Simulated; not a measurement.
Reactions of `C=C(F)[SiH2][AlH2]`.

Calculated with an electronic-structure code (gas phase, PBE0-D4/def2-TZVP geometries, no zero-point term in ΔE). CBS: MP2 limit from def2 TZ/QZ plus the TZ coupled-cluster correction, frozen cores. This one scheme is used for every species. Double bonds are as drawn, so ΔE can hold a change between cis and trans. Functionals use def2-TZVPP. For Se outer-core shells are correlated without core-valence functions, which leaves a few kJ/mol of doubt a bond. Scalar relativity is left out up to krypton. One conformer a species, not always the lowest. Close contacts that the SMILES don't draw, and that count in the energies: S···Al 2.57 Å in `C=[C]([AlH2])[SiH2]S`; S···Al 2.50 Å in `[AlH2][O]CS[SiH3]`; H···Al 2.01 Å in `[AlH2][SiH2][SiH2][SiH3]`.

```csv
reaction,CCSD(T)/CBS(def2) (kJ/mol)
`C=C(F)[SiH2][AlH2]` + `C#CC#C` → `C#CC#[C][AlH2]` + `C=C(F)[SiH3]`,?
`C=C(F)[SiH2][AlH2]` + `C/N=C/[SeH]` → `C/N=C\[Se][AlH2]` + `C=C(F)[SiH3]`,?
`C=C(F)[SiH2][AlH2]` + H₂Se → `C=C(F)[SeH]` + `[AlH2][SiH3]`,40
`C=C(F)[SiH2][AlH2]` + `C[Si](O)(F)F` → `C[Si](F)(F)[O][AlH2]` + `C=C(F)[SiH3]`,?
`C=C(F)[SiH2][AlH2]` + `O[SiH](O)[SiH3]` → `O[SiH]([SiH3])[O][AlH2]` + `C=C(F)[SiH3]`,-161
`C=C(F)[SiH2][AlH2]` + H₂O → `C=C(O)F` + `[AlH2][SiH3]`,43
`C=C(F)[SiH2][AlH2]` + `C=C[SiH2]S` → `C=[C]([AlH2])[SiH2]S` + `C=C(F)[SiH3]`,-29
`C=C(F)[SiH2][AlH2]` + `OCS[SiH3]` → `[AlH2][O]CS[SiH3]` + `C=C(F)[SiH3]`,-159
`C=C(F)[SiH2][AlH2]` + disilane → `[AlH2][SiH2][SiH2][SiH3]` + `C=CF`,-34
```

Question: Fill in the missing values. (An estimate is asked.)

Answer: Computed: `C=C(F)[SiH2][AlH2]` + `C#CC#C` → `C#CC#[C][AlH2]` + `C=C(F)[SiH3]`: -67.4 kJ/mol; `C=C(F)[SiH2][AlH2]` + `C/N=C/[SeH]` → `C/N=C\[Se][AlH2]` + `C=C(F)[SiH3]`: -122.4 kJ/mol; `C=C(F)[SiH2][AlH2]` + `C[Si](O)(F)F` → `C[Si](F)(F)[O][AlH2]` + `C=C(F)[SiH3]`: -163.7 kJ/mol.

Largest T1 diagnostic: 0.014, for `[AlH2][SiH2][SiH2][SiH3]`.

Wall-clock times of runs on species here (3 to 13 atoms): PBE0-D4/def2-TZVPP single point (22 runs), 0.2 to 5.5 s each on 2 to 4 threads; CCSD(T)/def2-TZVPP single point (22 runs), 0.3 s to 4.1 min each on 2 to 4 threads, plus one NVIDIA H100 GPU for one of the runs. They ran on various AMD EPYC and Arm Neoverse processors (where recorded). Some hosts and some GPUs were shared, and the program was a development build.
